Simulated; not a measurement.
Consider the substitution at a C–B bond: `CCBNC` + `C#CCO` → `C#CCOCC` + `BNC`.

Isolated molecules relaxed with PBE0-D4/def2-TZVP; ΔE leaves out vibrations. CBS: MP2 limit from def2 TZ/QZ plus the TZ coupled-cluster correction, frozen cores. This one scheme is used for every species. DFT in def2-TZVPP. B3LYP here is the variant with VWN-RPA as its local correlation; programs differ in this. One conformer a species, not always the lowest.

```json
{"level": "PBE0-D4", "ΔE (kJ/mol)": "64.5", "difference from CCSD(T)/CBS": "1.9"}
{"level": "r2SCAN", "ΔE (kJ/mol)": "61.9", "difference from CCSD(T)/CBS": "-0.7"}
{"level": "PBE0", "ΔE (kJ/mol)": "64.4", "difference from CCSD(T)/CBS": "1.8"}
{"level": "B3LYP", "ΔE (kJ/mol)": "57.0", "difference from CCSD(T)/CBS": "-5.6"}
{"level": "HF/def2-TZVPP", "ΔE (kJ/mol)": "51.1", "difference from CCSD(T)/CBS": "-11.5"}
{"level": "MP2/def2-TZVPP", "ΔE (kJ/mol)": "63.2", "difference from CCSD(T)/CBS": "0.6"}
{"level": "CCSD/def2-TZVPP", "ΔE (kJ/mol)": "60.1", "difference from CCSD(T)/CBS": "-2.5"}
{"level": "MP2/def2-QZVPP", "ΔE (kJ/mol)": "64.7", "difference from CCSD(T)/CBS": "2.1"}
{"level": "HF/CBS(def2)", "ΔE (kJ/mol)": "51.0", "difference from CCSD(T)/CBS": "-11.6"}
{"level": "CCSD/CBS(def2)", "ΔE (kJ/mol)": "62.9", "difference from CCSD(T)/CBS": "0.3"}
{"level": "CCSD(T)/CBS", "ΔE (kJ/mol)": "62.6", "difference from CCSD(T)/CBS": "0"}
```

Largest T1 diagnostic among the species: 0.012.

In def2-TZVPP, CCSD(T) changes the Hartree–Fock value by +8.7 kJ/mol (the triples alone add −0.3 kJ/mol) and MP2 changes it by +12.0 kJ/mol.

CCSD(T)/CBS has its own doubt, a few kJ/mol and more with outer-core shells, so smaller differences from it don't rank the levels.

Wall times of runs on species here (8 to 15 atoms): PBE0-D4/def2-TZVPP single point (4 runs), 0.85 to 3.1 s each; PBE0-D4/def2-TZVP relaxation (4 runs), 4.7 to 33 s each; MP2/def2-QZVPP single point (3 runs), 4.6 to 32 s each; CCSD(T)/def2-TZVPP single point (4 runs), 10 s to 14 min each. They ran on 4 threads of Arm Neoverse V1 or Arm Neoverse V2 (where recorded). Some hosts were shared, so the times are rough. The program was a development build.
